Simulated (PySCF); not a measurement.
Work out the structure from these simulated measurements.

Formula: C5H12FN.

| Quantity | Value |
| --- | --- |
| 13C NMR | chemical shifts (computed TMS as zero) by class: 92.1 (1 C), 58.0 (1 C), 46.5 (1 C), 19.2 (1 C), 18.5 (1 C) ppm [GIAO PBE0/pcSseg-1] |
| Triplet | lowest triplet excitation (Tamm–Dancoff): 5.85 eV [TDA PBE0/def2-SVPD] |
| UV, first state | lowest singlet excitation: 6.05 eV (205 nm, f = 0.007) [TDDFT PBE0/def2-SVPD] |
| 1H NMR | chemical shifts (computed TMS as zero) by class: 4.85 (1 H), 4.08 (1 H), 3.29 (1 H), 2.76 (1 H), 2.44 (1 H), 1.20 (3 H), 1.19 (3 H), -0.95 (1 H) ppm [GIAO PBE0/pcSseg-1] |
| Rotational structure | rotational constants A, B, C: 5.854, 1.152, 1.034 GHz [GFN2-xTB] |
| Polarisability | 72.7 au [PBE0/def2-SVPD] |
| UV, strongest line | among the 8 lowest singlet transitions: S6 at 7.90 eV (157 nm, f = 0.049) [TDDFT PBE0/def2-SVPD] |
| Dipole | 2.14 D [PBE0/def2-SVPD] |
| NMR, other nuclei | isotropic shieldings of nuclei other than C and H, by class: 196 (1 N), 423 (1 F) ppm [GIAO PBE0/pcSseg-1] |

The electronic properties come from PySCF, for the isolated species, density fitting. Levels stand in brackets. NMR shifts are as computed; neighbouring signals can stand in another order in a measured spectrum. Geometry: GFN2-xTB, one conformer, isolated molecule. NMR classes are plain means over equivalent atoms (diastereotopic ones count apart unless rotation or inversion swaps them), as if these changed places fast.

Question: What is the compound? Reason from the data.

Answer: Numbering: `[CH3:1][CH2:2][NH:3][C@@H:4]([CH3:5])[CH2:6][F:7]`. Its formula, C5H12FN, gives 0 degrees of unsaturation, so no ring and no π bond. 5 carbons fall into 5 classes; from least to most shielded: sp3 C–F carbon [C6] (92.1 ppm), sp3 carbon bound to nitrogen [C4] (58.0 ppm), sp3 carbon bound to nitrogen [C2] (46.5 ppm), methyl carbon [C5] (19.2 ppm), methyl carbon [C1] (18.5 ppm). Hydrogen classes from least to most shielded: 1 H on an sp3 C–F carbon, C6 (4.85 ppm), 1 H on an sp3 C–F carbon, C6 (4.08 ppm), 1 H on an sp3 carbon bound to nitrogen, C2 (3.29 ppm), 1 H on an sp3 carbon bound to nitrogen, C4 (2.76 ppm), 1 H on an sp3 carbon bound to nitrogen, C2 (2.44 ppm), 3 H on a methyl carbon, C5 (1.20 ppm, a mean of values up to 1.7 ppm apart in this geometry), 3 H on a methyl carbon, C1 (1.19 ppm), 1 H on a secondary amine nitrogen, N3 (-0.95 ppm). The other shieldings belong to: 196 ppm, secondary amine nitrogen [N3]; 423 ppm, alkyl fluorine [F7]. The optimised geometry has point group C1 and is an asymmetric top. Structure: `[C@H](C)(CF)NCC`. Computed isomers that give other values at the same levels: `C[C@@H](CF)N(C)C` (rotational constant A: 4.186 GHz; this holds for the one conformer computed). The assignments are read from this structure; whether some other isomer fits the data as well wasn't checked. The mirror image fits equally.

The values belong to the conformer `[CH3:1][CH2:2][NH:3][C@@H:4]([CH3:5])[CH2:6][F:7]`: C1–C2–N3–C4 178°, C2–N3–C4–C5 75°, N3–C4–C6–F7 169°.

Run times: 3 timed runs behind this (inputs of 19 atoms) took 22 to 54 s of wall time each, on one thread (processor not recorded). For example: PBE0/pcSseg-1 NMR shielding, 22 s; TDDFT PBE0/def2-SVPD, 54 s. Each time covers all that its run computed.
